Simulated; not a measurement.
Gd3+, configuration [Xe] 4f7. Method: scalar-relativistic Kohn-Sham, SOGGA, spin-unpolarised, spherical densities, finite nucleus; Fermi nuclear charge, rms radius 5.1569 fm; computed with a radial shooting solver on a logarithmic mesh with Libxc functionals.

Local quantities along the radius. ELF = 1/(1 + alpha^2) is the electron localisation function; alpha = (tau - tau_W)/tau_unif compares the Pauli kinetic energy density with that of the uniform gas; -r V(r) is the screened charge that the Kohn-Sham potential presents (atomic units). tau is taken from the large components.

r (bohr)	ELF	alpha	-r V(r)
0.001366	0.999	0.02474	63.53
0.001807	0.999	0.02629	63.37
0.002391	0.999	0.02896	63.15
0.003138	0.999	0.03318	62.87
0.004152	0.998	0.04026	62.50
0.005494	0.997	0.05227	62.02
0.007211	0.995	0.07304	61.40
0.009541	0.987	0.1142	60.60
0.01262	0.961	0.2019	59.58
0.01657	0.865	0.3942	58.33
0.02192	0.599	0.8190	56.74
0.02901	0.349	1.365	54.78
0.03808	0.377	1.286	52.51
0.05038	0.618	0.7855	49.74
0.06666	0.745	0.5856	46.47
0.0875	0.610	0.7989	42.83
0.1158	0.348	1.370	38.63
0.1532	0.494	1.012	34.13
0.2011	0.735	0.6012	29.57
0.266	0.587	0.8386	24.84
0.352	0.222	1.873	20.16
0.462	0.582	0.8467	15.96
0.6113	0.711	0.6375	12.00
0.8088	0.435	1.139	8.825
1.062	0.330	1.425	6.627
1.405	0.605	0.8084	5.173
1.859	0.629	0.7686	4.261
2.44	0.301	1.524	3.669
3.228	0.027	5.987	3.462
4.271	0.000	51.60	3.195

On this mesh the ELF has minima near r = 0.033, 0.12, 0.35, 0.93 bohr, which separate the shells, and maxima near 0.067 (0.74), 0.20 (0.73), 0.53 (0.72), 1.6 (0.66).

Timing: the calculation behind this took 0.17 s (wall time) on one thread (processor not recorded).
